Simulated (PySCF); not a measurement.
Start geometry of InH2(nPr), `CC[CH2][InH2]` from GFN2-xTB (Å):
```
atom  x, y, z in Å
In1    1.294    2.007    0.786
H2     2.959    2.223    0.795
H3     0.429    3.660    0.697
C4     0.214    0.150    0.757
C5    -0.210   -0.330   -0.688
C6    -0.982   -1.615   -0.666
H7    -0.784    0.267    1.336
H8     0.772   -0.592    1.261
H9     0.725   -0.420   -1.163
H10   -0.808    0.448   -1.135
H11   -1.940   -1.530   -0.101
H12   -1.165   -1.942   -1.658
H13   -0.473   -2.379   -0.200
```

**Question.** What comes out of this run: PBE0-D3(BJ)/def2-SVP geometry optimisation, gas phase, def2 core potentials past Kr in PySCF?

**Answer.** 
```
atom  x, y, z in Å
In1    1.2517    2.0695    0.7711
H2     2.9919    2.1132    0.8176
H3     0.3754    3.5729    0.6877
C4     0.1650    0.1786    0.7620
C5    -0.1970   -0.2988   -0.6450
C6    -0.9735   -1.6099   -0.6506
H7    -0.7515    0.3155    1.3609
H8     0.7747   -0.5810    1.2782
H9     0.7178   -0.4239   -1.2520
H10   -0.7930    0.4716   -1.1667
H11   -1.9220   -1.5089   -0.0989
H12   -1.2130   -1.9374   -1.6746
H13   -0.3958   -2.4136   -0.1674
```

The energy falls by 0.536 eV over 6 energy and gradient evaluations, the largest force component goes from 0.0643 to 3.8e-04 Eh/bohr, and the atoms move by 0.069 Å rms after alignment. The bond that changes most is In1–H3 (ends: indium bonded to C and 2 H; hydrogen on indium), which shortens by 0.125 Å. Bonds longer at the end by more than 0.005 Å: 8 of 12; shorter: 4. Among the angles that change most is H2–In1–H3, from 110.2° to 118.8°. Rotational constants go from 20507, 1265, 1244 to 20143, 1263, 1242 MHz. The orientation of the end geometry is arbitrary; only internal coordinates are fixed.

The run used 113 basis functions and 39 SCF cycles in all. Time: 28 s of wall time; peak memory 0.45 GiB. Hardware: Arm Neoverse V2, one thread, no GPU, shared host.

Whether it is a minimum is left open (no frequencies). The numbers are those of one conformer.
